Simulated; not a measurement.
Trend from K3+ to Fr3+: ionisation energy by Delta-SCF between NIST ground configurations, and size. Method: Dirac Kohn-Sham, LDA (Slater exchange, Perdew-Wang correlation), spin-unpolarised, spherical densities, finite nucleus; open shells fill j = l - 1/2 first; Fermi nuclear charge, rms radius of each element as measured or else 0.836 A^(1/3) + 0.57 fm; computed with a radial shooting solver on a logarithmic mesh with Libxc functionals.

K3+: configuration [Ne] 3s2 3p4; configuration of the ion [Ne] 3s2 3p3; IE (eV) 62.943; NIST (eV) 60.92; kind semi-emp.; outermost 3p3/2; <r> outermost (bohr) 1.30
Rb3+: configuration [Ar] 3d10 4s2 4p4; configuration of the ion [Ar] 3d10 4s2 4p3; IE (eV) 53.329; NIST (eV) 52.2; kind semi-emp.; outermost 4p3/2; <r> outermost (bohr) 1.58
Cs3+: configuration [Kr] 4d10 5s2 5p4; configuration of the ion [Kr] 4d10 5s2 5p3; IE (eV) 44.630; NIST (eV) 43; kind theory; outermost 5p3/2; <r> outermost (bohr) 1.94
Fr3+: configuration [Hg] 6p4; configuration of the ion [Hg] 6p3; IE (eV) 40.401; NIST (eV) 39; kind theory; outermost 6p3/2; <r> outermost (bohr) 2.14

Reference values: NIST Atomic Spectra Database (exp. = measured, semi-emp. = semi-empirical, theory = theoretical value adopted there). Spin polarisation and multiplet splitting are left out, so open shells lie too high by an amount that depends on their filling.

Beside tabulated values, note that spin-unpolarised runs miss the spin-polarisation part of the exchange energy of open shells.

Run times: 8 timed runs behind this needed 0.08 to 0.22 s of wall time each (median 0.15 s), on one thread (processor not recorded).
